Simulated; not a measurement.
Consider the redistribution: `C=[C](C)[AlH2]` + `[CH3][Zn][CH2]O` → `C=[C](C)[AlH][CH3]` + `O[CH2][ZnH]`.

Gas-phase electronic energies from the program, PBE0-D4/def2-TZVP geometries. CBS: MP2 limit from def2 TZ/QZ plus the TZ coupled-cluster correction, frozen cores. Functionals use def2-TZVPP. B3LYP here is the variant with VWN-RPA as its local correlation; programs differ in this. Scalar relativity is left out up to krypton. One conformer a species, not always the lowest.

```json
{"level": "PBE-D4", "ΔE (kJ/mol)": "-16.3", "difference from CCSD(T)/CBS": "-3.6"}
{"level": "r2SCAN-D4", "ΔE (kJ/mol)": "-18.2", "difference from CCSD(T)/CBS": "-5.5"}
{"level": "PBE0-D4", "ΔE (kJ/mol)": "-17.7", "difference from CCSD(T)/CBS": "-5.0"}
{"level": "B3LYP-D4", "ΔE (kJ/mol)": "-17.5", "difference from CCSD(T)/CBS": "-4.8"}
{"level": "ωB97X-V", "ΔE (kJ/mol)": "-16.1", "difference from CCSD(T)/CBS": "-3.4"}
{"level": "ωB97M-V", "ΔE (kJ/mol)": "-18.1", "difference from CCSD(T)/CBS": "-5.4"}
{"level": "B2PLYP", "ΔE (kJ/mol)": "-13.5", "difference from CCSD(T)/CBS": "-0.8"}
{"level": "PBE", "ΔE (kJ/mol)": "-14.4", "difference from CCSD(T)/CBS": "-1.7"}
{"level": "r2SCAN", "ΔE (kJ/mol)": "-17.5", "difference from CCSD(T)/CBS": "-4.8"}
{"level": "PBE0", "ΔE (kJ/mol)": "-15.9", "difference from CCSD(T)/CBS": "-3.2"}
{"level": "B3LYP", "ΔE (kJ/mol)": "-14.7", "difference from CCSD(T)/CBS": "-2.0"}
{"level": "HF/def2-TZVPP", "ΔE (kJ/mol)": "-18.9", "difference from CCSD(T)/CBS": "-6.2"}
{"level": "MP2/def2-TZVPP", "ΔE (kJ/mol)": "-10.3", "difference from CCSD(T)/CBS": "2.4"}
{"level": "SCS-MP2/def2-TZVPP", "ΔE (kJ/mol)": "-11.2", "difference from CCSD(T)/CBS": "1.5"}
{"level": "CCSD/def2-TZVPP", "ΔE (kJ/mol)": "-14.7", "difference from CCSD(T)/CBS": "-2.0"}
{"level": "CCSD(T)/def2-TZVPP", "ΔE (kJ/mol)": "-13.9", "difference from CCSD(T)/CBS": "-1.2"}
{"level": "HF/def2-QZVPP", "ΔE (kJ/mol)": "-18.6", "difference from CCSD(T)/CBS": "-5.9"}
{"level": "MP2/def2-QZVPP", "ΔE (kJ/mol)": "-9.5", "difference from CCSD(T)/CBS": "3.2"}
{"level": "SCS-MP2/def2-QZVPP", "ΔE (kJ/mol)": "-10.6", "difference from CCSD(T)/CBS": "2.1"}
{"level": "HF/CBS(def2)", "ΔE (kJ/mol)": "-18.6", "difference from CCSD(T)/CBS": "-5.9"}
{"level": "MP2/CBS(def2)", "ΔE (kJ/mol)": "-9.1", "difference from CCSD(T)/CBS": "3.6"}
{"level": "CCSD/CBS(def2)", "ΔE (kJ/mol)": "-13.4", "difference from CCSD(T)/CBS": "-0.7"}
{"level": "CCSD(T)/CBS", "ΔE (kJ/mol)": "-12.7", "difference from CCSD(T)/CBS": "0"}
```

Largest T1 diagnostic among the species: 0.014.

In def2-TZVPP, CCSD(T) changes the Hartree–Fock value by +5.0 kJ/mol (the triples alone add +0.8 kJ/mol) and MP2 by +8.6 kJ/mol.

Wall-clock times of runs on species here (7 to 14 atoms): PBE-D4/def2-TZVPP single point (4 runs), 2.4 to 2.9 s each; B3LYP-D4/def2-TZVPP single point (4 runs), 4.4 to 4.7 s each; wB97X-V/def2-TZVPP single point (4 runs), 7.5 to 9 s each; wB97M-V/def2-TZVPP single point (4 runs), 11 to 13 s each; PBE0-D4/def2-TZVP relaxation (4 runs), 20 to 35 s each; CCSD(T)/def2-TZVPP single point (2 runs), 2.8 to 5.1 min each. They ran on 2 to 4 threads of Arm Neoverse V1 or Arm Neoverse V2. The hosts were shared, and the program was a development build.
